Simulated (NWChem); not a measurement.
System: CH6AlAsO; SMILES [AsH2][AlH][O]C

Output (shortened):

```
             Northwest Computational Chemistry Package (NWChem) 7.3.0
             --------------------------------------------------------

 C1  symmetry detected

                             Geometry "geometry" -> ""
                             -------------------------

 Output coordinates in angstroms (scale by  1.889725989 to convert to a.u.)

  No.       Tag          Charge          X              Y              Z
 ---- ---------------- ---------- -------------- -------------- --------------
    1 Al                  13.0000    -0.70575675    -0.67946214    -0.00453565
    2 As                  33.0000     0.13830944     1.61238266    -0.04729753
    3 H                    1.0000     1.14693581     1.30252128     1.06631594
    4 H                    1.0000    -0.93809361     2.05222083     0.95709681
    5 H                    1.0000    -2.24695376    -1.07194229    -0.08757095
    6 O                    8.0000     0.45743134    -1.93181442     0.00756825
    7 C                    6.0000     0.33865304    -3.33731116    -0.03774814
    8 H                    1.0000     0.86810993    -3.72692911    -0.91679235
    9 H                    1.0000     0.79663709    -3.77913356     0.85658428
   10 H                    1.0000    -0.70737817    -3.67397497    -0.08990885

 Effective nuclear repulsion energy (a.u.)     293.4750487508

  xc_inp: hfexch multiplicative factor not found.

                                 NWChem DFT Module
                                 -----------------

 Summary of "ao basis" -> "ao basis" (spherical)
 ------------------------------------------------------------------------------
       Tag                 Description            Shells   Functions and Types
 ---------------- ------------------------------  ------  ---------------------
 Al                       aug-cc-pvdz               11       27   5s4p2d
 As                       aug-cc-pvdz               14       36   6s5p3d
 H                        aug-cc-pvdz                5        9   3s2p
 O                        aug-cc-pvdz                9       23   4s3p2d
 C                        aug-cc-pvdz                9       23   4s3p2d

            General Information
            -------------------
          SCF calculation type: DFT
          Wavefunction type:  closed shell.
          No. of atoms     :    10
          No. of electrons :    66
           Alpha electrons :    33
            Beta electrons :    33
          Charge           :     0
          Spin multiplicity:     1
          Use of symmetry is: off; symmetry adaption is: off
          Maximum number of iterations: 150
          AO basis - number of functions:   163
                     number of shells:    73
          Convergence on energy requested:  1.00D-06
          Convergence on density requested:  1.00D-05
          Convergence on gradient requested:  5.00D-04

              XC Information
              --------------
                     Hartree-Fock (Exact) Exchange  1.000

      Superposition of Atomic Density Guess
      -------------------------------------

 Sum of atomic energies:       -2591.41670951

      Non-variational initial energy
      ------------------------------

 Total energy =   -2592.763559
 1-e energy   =   -4190.855531
 2-e energy   =    1304.616924
 HOMO         =      -0.279770
 LUMO         =      -0.002091

     ---------------------------------------------
      Total Density - Mulliken Population Analysis
     ---------------------------------------------

    Atom       Charge   Shell Charges
 -----------   ------   -------------------------------------------------------
    1 Al  13    12.10   2.00  2.02  0.66  0.54  0.02  6.01  0.55  0.15 -0.00  0.15  0.01
    2 As  33    33.54   2.00  2.00  2.03  0.96  0.82  0.04  6.00  6.00  1.66  1.87  0.07  9.96  0.08  0.04
    3 H    1     0.82   0.62  0.17  0.01  0.02  0.01
    4 H    1     0.82   0.62  0.18  0.00  0.02  0.00
    5 H    1     1.00   0.69  0.32 -0.03  0.01  0.01
    6 O    8     9.13   2.00  0.85  0.99 -0.00  3.10  2.14 -0.02  0.01  0.05
    7 C    6     5.14   2.01  0.71  0.22  0.01  1.85  0.33  0.01  0.08 -0.08
    8 H    1     1.15   0.71  0.41  0.01  0.03 -0.01
    9 H    1     1.15   0.71  0.41  0.01  0.03 -0.01
   10 H    1     1.15   0.71  0.43  0.00  0.03 -0.01

   convergence    iter        energy       DeltaE   RMS-Dens  Diis-err
 ---------------- ----- ----------------- --------- --------- ---------
 d= 0,ls=0.0,diis     1  -2592.2926952215 -2.89D+03  4.79D-03  5.64D-01
 d= 0,ls=0.0,diis     2  -2592.3473025472 -5.46D-02  1.56D-03  2.50D-01
 d= 0,ls=0.0,diis     3  -2592.3716642208 -2.44D-02  7.83D-04  5.97D-03
 d= 0,ls=0.0,diis     4  -2592.3731293075 -1.47D-03  1.76D-04  1.69D-04
 d= 0,ls=0.0,diis     5  -2592.3731968221 -6.75D-05  6.31D-05  1.81D-05
  Resetting Diis
 d= 0,ls=0.0,diis     6  -2592.3732058452 -9.02D-06  1.63D-05  1.75D-06
 d= 0,ls=0.0,diis     7  -2592.3732066197 -7.75D-07  4.12D-06  1.48D-07

         Total DFT energy =    -2592.373206619748
      One electron energy =    -4195.346989659254
           Coulomb energy =     1424.706384376775
    Exchange-Corr. energy =     -115.207650088092
 Nuclear repulsion energy =      293.475048750823

 Numeric. integr. density =        0.000000000000

                       DFT Final Molecular Orbital Analysis
                       ------------------------------------

[...]
```

Level: Hartree-Fock/aug-cc-pVDZ. Coordinates come from a B3LYP/6-31G* (spherical d) optimisation.

Which NWChem input produces such a log?

One answer among several that fit: the input that was run:
```
start job
memory heap 200 mb stack 900 mb global 1100 mb
geometry units angstroms noautoz
  Al    -0.714411    -0.690380     0.007064
  As    -0.150513     1.682585    -0.126671
  H      0.922838     1.528109     0.958470
  H     -1.238932     2.023088     0.903043
  H     -2.199898    -1.264164    -0.010937
  O      0.589164    -1.795917     0.011473
  C      0.636885    -3.206340     0.007919
  H      1.180550    -3.557624    -0.878576
  H      1.172460    -3.563435     0.896980
  H     -0.362848    -3.665405     0.001770
end
basis spherical
  Al library aug-cc-pvdz
  As library aug-cc-pvdz
  H library aug-cc-pvdz
  O library aug-cc-pvdz
  C library aug-cc-pvdz
end
dft
  xc hfexch
  iterations 150
  mulliken
end
task dft energy
```
